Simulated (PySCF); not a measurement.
Members of one series of related molecules.

All values: CAM-B3LYP/def2-SVPD (PySCF) at GFN2-xTB geometries, gas phase, one conformer each. Core orbitals are frozen in the response; Δα² is half the sum of the squared differences of the principal polarisabilities.

Question: Rank by dipole moment, highest first.
A. `[CH3:1][O:2][SiH2:3][C:4]([CH3:5])=[C:6]([F:7])[F:8]` with C1–O2–Si3–C4 180°, O2–Si3–C4–C5 0°
B. `[F:1][C:2]([F:3])=[C:4]1[CH2:5][CH2:6][O:7][SiH2:8]1` with C2–C4–C5–C6 -158°, C4–C5–C6–O7 -30°, C5–C6–O7–Si8 26°, C6–O7–Si8–C4 -11°
C. `[CH3:1][O:2][SiH2:3][C:4]([SiH3:5])=[C:6]([F:7])[F:8]` with C1–O2–Si3–C4 180°, O2–Si3–C4–Si5 0°
D. `[CH3:1][C:2]([SiH2:3][O:4][CH:5]=[O:6])=[C:7]([F:8])[F:9]` with C1–C2–Si3–O4 17°, C2–Si3–O4–C5 -74°, Si3–O4–C5–O6 1°
E. `[CH3:1][O:2][SiH2:3][C:4]([CH:5]=[O:6])=[C:7]([F:8])[F:9]` with C1–O2–Si3–C4 74°, O2–Si3–C4–C5 -58°, Si3–C4–C5–O6 -2°

Answer: A (2.59 D), C (2.42 D), D (1.77 D), B (1.19 D), E (0.72 D).

Question: Rank by HOMO–LUMO gap, lowest first.
A. `CO[SiH2]C([SiH3])=C(F)F`
B. `CS[SiH2]C(C)=C(F)F`
C. `CO[SiH2]C(C)=C(F)F`
D. `CO[SiH2]C(C=O)=C(F)F`
E. `CO[SiH2]C=C(F)F`

Answer: D (8.60 eV), B (9.09 eV), C (9.65 eV), A (9.99 eV), E (10.22 eV).

Question: Rank by mean static polarisability, lowest first.
A. `FC(=C([SiH2]OC)C=O)F`
B. `CC([SiH2]OC=O)=C(F)F`
C. `FC(F)=C1CCO[SiH2]1`
D. `CO[SiH2]C([SiH3])=C(F)F`
E. `[SiH2](O)C(=C(F)F)C`
F. `CS[SiH2]C(C)=C(F)F`

Answer: E (9.83 Å³), C (10.93 Å³), B (11.71 Å³), A (12.10 Å³), D (13.75 Å³), F (14.34 Å³).

All values together:

```tsv
SMILES	change	formula	μ (D)	HOMO (eV)	LUMO (eV)	α (Å³)	Δα (Å³)	electrons	α per electron (Å³)
CO[SiH2]C(C)=C(F)F	parent	C4H8F2OSi	2.59	-8.71	0.94	11.67	4.37	72	0.162
CO[SiH2]C=C(F)F	terminal C group replaced by H	C3H6F2OSi	2.37	-9.23	0.99	10.00	4.48	64	0.156
CO[SiH2]/C(C)=C\F	terminal F group replaced by H	C4H9FOSi	1.66	-8.60	1.06	11.63	4.29	64	0.182
CS[SiH2]C(C)=C(F)F	O replaced by S	C4H8F2SSi	1.66	-8.27	0.83	14.34	6.57	80	0.179
CO[SiH2]C([SiH3])=C(F)F	C replaced by Si	C3H8F2OSi2	2.42	-9.19	0.80	13.75	4.45	80	0.172
CC([SiH2]OC=O)=C(F)F	CH2 replaced by C=O	C4H6F2O2Si	1.77	-9.03	0.57	11.71	4.06	78	0.150
CO[SiH2]C(C=O)=C(F)F	CH2 replaced by C=O	C4H6F2O2Si	0.72	-9.52	-0.91	12.10	5.37	78	0.155
FC(F)=C1CCO[SiH2]1	ring closed by a new C-C bond	C4H6F2OSi	1.19	-8.89	0.81	10.93	3.50	70	0.156
CC([SiH2]O)=C(F)F	terminal C group replaced by H	C3H6F2OSi	1.29	-8.95	0.76	9.83	3.12	64	0.154
```

Conformers: `[CH3:1][O:2][SiH2:3][C:4]([CH3:5])=[C:6]([F:7])[F:8]` with C1–O2–Si3–C4 180°, O2–Si3–C4–C5 0°; `[CH3:1][O:2][SiH2:3][CH:4]=[C:5]([F:6])[F:7]` with C1–O2–Si3–C4 180°, O2–Si3–C4–C5 180°; `[CH3:1][O:2][SiH2:3]/[C:4]([CH3:5])=[CH:6]\[F:7]` with C1–O2–Si3–C4 180°, O2–Si3–C4–C5 -2°; `[CH3:1][S:2][SiH2:3][C:4]([CH3:5])=[C:6]([F:7])[F:8]` with C1–S2–Si3–C4 178°, S2–Si3–C4–C5 5°; `[CH3:1][O:2][SiH2:3][C:4]([SiH3:5])=[C:6]([F:7])[F:8]` with C1–O2–Si3–C4 180°, O2–Si3–C4–Si5 0°; `[CH3:1][C:2]([SiH2:3][O:4][CH:5]=[O:6])=[C:7]([F:8])[F:9]` with C1–C2–Si3–O4 17°, C2–Si3–O4–C5 -74°, Si3–O4–C5–O6 1°; `[CH3:1][O:2][SiH2:3][C:4]([CH:5]=[O:6])=[C:7]([F:8])[F:9]` with C1–O2–Si3–C4 74°, O2–Si3–C4–C5 -58°, Si3–C4–C5–O6 -2°; `[F:1][C:2]([F:3])=[C:4]1[CH2:5][CH2:6][O:7][SiH2:8]1` with C2–C4–C5–C6 -158°, C4–C5–C6–O7 -30°, C5–C6–O7–Si8 26°, C6–O7–Si8–C4 -11°; `[CH3:1][C:2]([SiH2:3][OH:4])=[C:5]([F:6])[F:7]` with C1–C2–Si3–O4 -160°, C2–Si3–O4–H -40°.

Question: Give the shifts from the parent, `CO[SiH2]C(C)=C(F)F`.

Answer: 
```
                 SMILES  change in μ (D)  change in HOMO (eV)  change in LUMO (eV)  change in mean α (Å³)
        CO[SiH2]C=C(F)F            -0.22                -0.52                +0.05                  -1.67
      CO[SiH2]/C(C)=C\F            -0.93                +0.11                +0.12                  -0.04
     CS[SiH2]C(C)=C(F)F            -0.93                +0.44                -0.11                  +2.67
CO[SiH2]C([SiH3])=C(F)F            -0.17                -0.48                -0.14                  +2.08
   CC([SiH2]OC=O)=C(F)F            -0.82                -0.32                -0.37                  +0.04
   CO[SiH2]C(C=O)=C(F)F            -1.87                -0.81                -1.85                  +0.43
     FC(F)=C1CCO[SiH2]1            -1.40                -0.18                -0.13                  -0.74
      CC([SiH2]O)=C(F)F            -1.30                -0.24                -0.18                  -1.84
```

Question: How closely does the mean polarisability follow the number of electrons in this set?

Answer: The correlation coefficient is 0.83; α per electron runs from 0.150 to 0.182 Å³.

Timing: 9 timed runs behind this (TDDFT CAM-B3LYP/def2-SVPD; inputs of 13 to 16 atoms) took 41 s to 2.2 min of wall time each (median 1.7 min), on one thread of Arm Neoverse N1 or Arm Neoverse V2 (where recorded). Some hosts were shared, so the times are rough.
